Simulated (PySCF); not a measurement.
## Working out the electron affinity of Po

Po⁻ [Xe] 4f14 5d10 6s2 6p5 (2P) → Po [Xe] 4f14 5d10 6s2 6p4 (3P). Calculation: PySCF 2.14, in aug-cc-pVTZ-PP with ECP60MDF; a scalar-relativistic core potential. Frozen: 5s2 5p6 5d10. Energies in hartree (1 hartree = 27.21139 eV):

```tsv
part	Po⁻ (lower)	Po (upper)
UHF	-236.759804	-236.726160
CCSD correlation	-0.117976	-0.088845
(T)	-0.004969	-0.002646
```

Problem. What does Hartree-Fock give?

Solution. (-236.726160) − (-236.759804) = 0.033644 hartree = 0.915 eV.

Problem. What do CCSD and CCSD(T) give?

Solution. The CCSD correlation energies differ by 0.029131 hartree = 0.793 eV and the triples by 0.002323 hartree = 0.063 eV, so CCSD gives 1.708 eV and CCSD(T) 1.771 eV.
